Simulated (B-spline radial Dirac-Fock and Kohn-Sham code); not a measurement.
**X-ray scattering factor of Rf**

System: neutral rutherfordium, [Rn] 5f14 6d3 7s1 (an excited configuration).

The run's input, task.json:

```json
{"items": [{
  "Z": 104,
  "q": 0,
  "cfg": [[1, 0, 2], [2, 0, 2], [2, 1, 6], [3, 0, 2], [3, 1, 6], [3, 2, 10], [4, 0, 2], [4, 1, 6], [4, 2, 10], [4, 3, 14], [5, 0, 2], [5, 1, 6], [5, 2, 10], [5, 3, 14], [6, 0, 2], [6, 1, 6], [6, 2, 3], [7, 0, 1]],
  "A": 267,
  "rrms": 5.9532,
  "do": ["scatter"],
  "s": [0.0, 0.05, 0.1, 0.15, 0.2, 0.25, 0.3, 0.35, 0.4, 0.45, 0.5, 0.6, 0.7, 0.8, 0.9, 1.0, 1.1, 1.2, 1.4, 1.6, 1.8, 2.0, 2.5, 3.0, 3.5, 4.0, 5.0, 6.0],
  "pz": [0, 0.1, 0.2, 0.3, 0.4, 0.5, 0.6, 0.8, 1.0, 1.2, 1.4, 1.6, 1.8, 2.0, 2.5, 3.0, 4.0, 5.0, 7.0, 10.0, 15.0, 20.0, 30.0, 40.0, 60.0, 100.0],
  "hv_scatter": [1000, 2000, 5000, 20000, 50000, 100000, 200000, 500000]
}]}
```

Launch: `python xray_run.py task.json out`

Calculated with a radial finite-basis atomic code, using configuration-average Dirac-Fock orbitals. f₀ is the Fourier transform of the spherical electron density, S the Waller-Hartree incoherent function, and s = sin θ/λ. The electron scattering factor follows from the Mott-Bethe formula f_e = 0.023934 Å⁻¹·(Z − f₀)/s².

```
s (Å⁻¹)       f₀       S  f_e (Å)
      0  104.000   0.000        –
   0.05  102.460   1.979   14.743
    0.1   98.745   5.588   12.578
   0.15   94.173   9.051   10.453
    0.2   89.346  12.365    8.768
   0.25   84.474  15.460    7.477
    0.3   79.696  18.307    6.463
   0.35   75.132  20.974    5.640
    0.4   70.865  23.517    4.957
   0.45   66.936  25.945    4.381
    0.5   63.352  28.257    3.891
    0.6   57.144  32.560    3.115
    0.7   52.015  36.528    2.539
    0.8   47.733  40.208    2.104
    0.9   44.107  43.604    1.770
      1   40.992  46.746    1.508
    1.1   38.269  49.680    1.300
    1.2   35.846  52.430    1.133
    1.4   31.621  57.335    0.884
    1.6   27.953  61.372    0.711
    1.8   24.716  64.651    0.586
      2   21.909  67.419    0.491
    2.5   16.857  73.227    0.334
      3   14.059  78.161    0.239
    3.5   12.325  82.260    0.179
      4   10.871  85.486    0.139
      5    8.223  89.975    0.092
      6    6.349  93.006    0.065
```

f₀ starts at the number of electrons, 104, and has fallen to half at s ≈ 0.70 Å⁻¹. The sum of ⟨r²⟩ over the electrons is 89.30 bohr². It fixes the forward electron scattering factor, f_e(0) = (a₀/3)Σ⟨r²⟩ = 15.752 Å.
